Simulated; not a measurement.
Relaxation path of H4O3Si2 (intended: SMILES O[SiH]1O[SiH2]O1) (H6 moved onto Si4). Method: PBE/def2-TZVP, restricted as run.

```xyz
9

O      2.5593     0.3271     0.4739
Si     1.1301    -0.4463    -0.0787
O     -0.0772    -0.4484     1.1402
Si    -1.0009     0.6029     0.1455
O      0.2092     0.6058    -1.0725
H     -0.7841    -0.7588    -0.3640
H      1.3519    -1.7697    -0.6807
H     -2.2362    -0.0437    -0.3224
H     -1.1522     1.9311     0.7588
```
Charge 0, spin multiplicity 1.

Energy above the end point at the optimiser's evaluations (trial steps that it rejected included):

```
evaluation  kcal/mol
----------  --------
1             111.34
5              39.41
8               9.50
12              5.14
16              3.39
19              2.45
23              1.82
27              1.54
30              1.41
34              1.36
38              1.13
42              0.03
45              0.02
49              0.02
53              0.01
56              0.01
60              0.00
64              0.00
67              0.00
71              0.00
```

Distances along the way (Å):

```
evaluation  O1–H6  Si2–O3  O3–H6
----------  -----  ------  -----
1            3.61    1.72   1.69
15           4.87    3.14   0.98
29           5.76    4.05   0.97
43           5.75    4.21   0.97
57           5.84    4.28   0.97
71           5.84    4.30   0.97
```

Outcome: it rearranges, SMILES O=[SiH]O[SiH2]O; very flat minimum (lowest mode 14 cm⁻¹; its symmetry is not resolved) (C1). Another start of this set ends 35.1 kcal/mol lower at this level (the intended structure, SMILES O[SiH]1O[SiH2]O1; Cs).
